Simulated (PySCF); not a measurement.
These are PBE-D3(BJ)/def2-TZVP // B3LYP-D3(BJ)/def2-TZVP (PySCF 2.14.0) values and carry that method's errors. All species are isolated molecules in the gas phase. Delta-SCF ions had no search for a lower state. Excitations are Tamm–Dancoff values on a coarser integration grid. The basis has no diffuse functions, so Rydberg states are missing or too high.

Reference species (SMILES): `C1=CC1(C)C` (neutral, multiplicity 1).

| Property | Result |
|---|---|
| LUMO | -0.92 eV |
| vertical ionisation energy (Delta-SCF) | 9.24 eV |
| T1 excitation (TDA) | 4.21 eV |

Changed species: `C[C@@H]1C=CC1`.

Q: Predict the effect on the LUMO, vertical ionisation energy (Delta-SCF) and T1 excitation (TDA).

A: the LUMO goes up by 0.31 eV, to -0.61 eV; the vertical ionisation energy (Delta-SCF) rises by 0.03 eV, to 9.27 eV; the T1 excitation (TDA) rises by 0.19 eV, to 4.40 eV.
